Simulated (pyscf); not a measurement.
`[AlH][CH2][Cl]` [doublet] → `[CH2][AlH][Cl]` [doublet], a group migration (doublet surface; C–Cl broken, Al–Cl formed). Structures and frequencies: ωB97X-D3(BJ)/def2-SVP in PySCF. Correlated levels are frozen-core, on RHF or UHF. ΔMP2 is the change of the MP2 total energy from the triple- to the quadruple-zeta basis. Energies in kcal/mol from the reactant's lowest minimum found.

AM1 to PM7: differences of heats of formation from MOPAC, which are fitted to 298 K values and so differ in kind from electronic energies by zero-point and thermal terms. Open shells are spin-unrestricted. 

**Question.** In single points PM6 puts the saddle at 11.0 kcal/mol and the reaction energy at -38.0 kcal/mol. Should these be trusted to within a few kcal/mol? Compare with CCSD(T)/def2-TZVPP + ΔMP2(QZVPP).

**Answer.** CCSD(T)/def2-TZVPP + ΔMP2(QZVPP) gives ΔE‡ = 14.5 kcal/mol and ΔE = -40.5 kcal/mol. PM6 lies 3.5 kcal/mol under it in the barrier and 2.5 kcal/mol over it in the reaction energy, so as they stand the two agree to within a few kcal/mol, but the barrier not to within 3.0 kcal/mol. Zero-point and thermal terms, which only the PM6 values include, are large enough to matter at that margin. CCSD(T)/def2-TZVPP + ΔMP2(QZVPP) has limits of its own. What is counted as formed (Al–Cl) is already present as a longer contact within the reactant molecule. [HAl–CH₂–Cl]• is closed by a dative Al–Cl contact. [HAl–CH₂–Cl]• lies 58.1 kcal/mol over its isomer [H₃C–Al–Cl]• (electronic energy, ωB97M-D3(BJ)/def2-TZVP). •H₂C–AlH–Cl lies 16.4 kcal/mol over its isomer [H₃C–Al–Cl]• (electronic energy, ωB97M-D3(BJ)/def2-TZVP). One saddle was located; it need not be the lowest between these sides. The CCSD(T) − MP2 part came from the unnamed code, without density fitting, on the same reference. An open-shell T1 diagnostic exceeds 0.045.
